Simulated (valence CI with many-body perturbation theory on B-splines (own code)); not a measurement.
# Which ion has this spectrum?

A relativistic CI+MBPT calculation for an atom or ion with 66 electrons gives these levels (cm⁻¹):

```csv
J,Parity,E,g
2,even,0,1.33
0,even,60189,
2,odd,1274417,1.05
0,odd,1292256,
1,odd,1299705,1.10
3,odd,1301860,1.09
4,odd,1583034,1.25
2,odd,1613634,1.23
3,odd,1680895,1.21
1,odd,1705783,1.06
1,even,1757772,1.50
2,even,1785149,1.16
2,even,2569935,0.77
0,even,2629098,
```

The energies are calculated, and their last digits are not significant.

Q: Which is it?
A. Rg45+
B. Mt43+
C. Bh41+
D. Cn46+

A: B. Mt43+, ground level (5s^2 5p1/2^2 5p3/2^2) J=2.

Cost: the run behind this took 6.5 min of wall time on one thread of Intel Xeon at 2.3 GHz. The host was shared with other jobs.
